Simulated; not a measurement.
Starting geometry of a relaxation: SeCl4, start shape: square pyramidal with the centre at the apex.

```xyz
5

Se     0.0000     0.0000     0.7234
Cl     1.9392     0.0000    -0.1809
Cl     0.0000     1.9392    -0.1809
Cl    -1.9392     0.0000    -0.1809
Cl     0.0000    -1.9392    -0.1809
```
Charge 0, spin multiplicity 1.

Level of theory: PBE0-D3(BJ)/def2-TZVP, restricted.

After 5 energy evaluations the energy has fallen by 23.4 kcal/mol and the intended bonds are there, in a shape that is four-coordinate with largest angles of 145° and 145°. The end point (C4v): first-order saddle, 75i cm⁻¹. The lowest imaginary mode moves mainly Cl2, Cl3, Cl4, Cl5. The symmetry of the start probably held the run here.
Pushed off the saddle, the structure relaxes by a further 10.5 kcal/mol and now the bonds are those of the previous point, in a shape that is four-coordinate with largest angles of 176° and 102° (now against before: Cl–Se 2.14/2.32 against 2.24 Å; sorted bond angles differing by up to 43°). The end point (C2v): minimum.

Final geometry:
```xyz
5

Se     0.0000     0.0000     0.5054
Cl     2.3195     0.0000     0.5862
Cl     0.0000     1.6628    -0.8390
Cl    -2.3195     0.0000     0.5862
Cl     0.0000    -1.6628    -0.8390
```

Bonds are judged by distance (1.2 times the sum of covalent radii, 1.32 for bridging hydrogen, 1.5 where pieces are held stiffly; atoms across a flat four-ring of two O, N, S or halogen bridges, and doubly bridged s-block atoms, are not joined).
